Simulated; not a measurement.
Cost and result up the ladder for trans-NiH2(NCMe)2 (C₄H₈N₂Ni) (15 atoms). Total charge 0; singlet. Geometry: PBE0-D4/def2-SVP.

Cartesian coordinates in Å:
```
C -2.644 1.118 0.652
C -3.944 1.668 0.971
C 2.643 -1.118 -0.652
C 3.943 -1.670 -0.972
N -1.605 0.681 0.395
N 1.606 -0.679 -0.395
Ni 0.001 0.001 0.000
H -0.662 -1.046 -0.891
H -4.165 2.516 0.306
H -3.965 2.026 2.011
H -4.728 0.907 0.841
H 0.663 1.049 0.891
H 4.232 -2.412 -0.213
H 4.704 -0.876 -0.991
H 3.921 -2.165 -1.954
```

The program on 4 threads of Arm Neoverse V1 on a shared host. Times are rough, and most runs start from the orbitals of an earlier one. No level here is sound enough to serve as a yardstick. Binding counts from free atoms at the same level (C triplet, N quartet, Ni triplet, H doublet; other spins of the atoms weren't run), without zero-point energy or a counterpoise term.

No other spin state of charge 0 was run. Another isomer (singlet) lies 0.35 eV lower at PBE0-D4/def2-TZVP; other spin states weren't run for this one.

Run but left out: HF/def2-TZVP, MP2/def2-TZVP, CCSD(T)/def2-SVP (restricted singlet, unstable towards broken spin symmetry); HF/STO-3G (restricted singlet, unstable in another Hartree–Fock run and untested here).

```
                         level  functions  wall time  binding energy per atom (eV)                        remarks
               PBE-D4/def2-SVP        155        2 s                          4.27  restricted SCF unstable in HF
              PBE0-D4/def2-SVP        155      2.9 s                          4.07  restricted SCF unstable in HF
             BLYP-D4/def2-TZVP        279      3.8 s                          4.10  restricted SCF unstable in HF
PBE-D4/def2-TZVP (with forces)        279      4.6 s                          4.20  restricted SCF unstable in HF
             PBE0-D4/def2-TZVP        279      7.5 s                          4.01  restricted SCF unstable in HF
        CAM-B3LYP-D4/def2-TZVP        279      7.5 s                          4.02  restricted SCF unstable in HF
           r2SCAN-D4/def2-TZVP        279        8 s                          4.06  restricted SCF unstable in HF
```
